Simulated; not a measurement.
All-electron atom: neutral curium in [Rn] 5f7 6d1 6f2 (not the ground configuration). Method: scalar-relativistic Kohn-Sham, B86b exchange with PBE correlation, spin-polarised, spherical densities, point nucleus; open shells are filled with parallel spins first (spin-orbit coupling, left out, can overturn this in heavy ions); computed with a radial shooting solver on a logarithmic mesh with Libxc functionals.

Local quantities along the radius. ELF = 1/(1 + alpha^2) is the electron localisation function; alpha = (tau - tau_W)/tau_unif compares the Pauli kinetic energy density with that of the uniform gas (summed over spins). tau is taken from the large components.

```
   r/bohr * ELF (the largest magnitude, 0.999, reaches the edge; | marks zero)
 0.001256 |                                                      *
 0.001785 |                                                      *
 0.002538 |                                                      *
 0.003609 |                                                      *
 0.005132 |                                                     *
 0.007239 |                                                   *
  0.01029 |                                          *
  0.01464 |                      *
  0.02081 |                   *
  0.02936 |                                  *
  0.04174 |                                       *
  0.05936 |                       *
   0.0844 |                        *
     0.12 |                                      *
   0.1693 |                    *
   0.2407 |                              *
   0.3422 |                                    *
   0.4866 |                *
   0.6865 |                                  *
   0.9761 |                        *
    1.388 |                            *
    1.973 |                            *
    2.806 |        *
    3.958 |*
    5.628 |*
    8.003 | *
    11.38 |  *
    16.05 |*
    22.82 *
```

On this mesh the ELF has minima near r = 0.017, 0.071, 0.20, 0.49, 1.2, 4.7 bohr, which separate the shells, and maxima near 0.042 (0.73), 0.12 (0.70), 0.29 (0.71), 0.69 (0.64), 1.7 (0.58).

The run behind this took 0.58 s (wall time) on one thread of Arm Neoverse N1. The host was shared, so the time is rough.
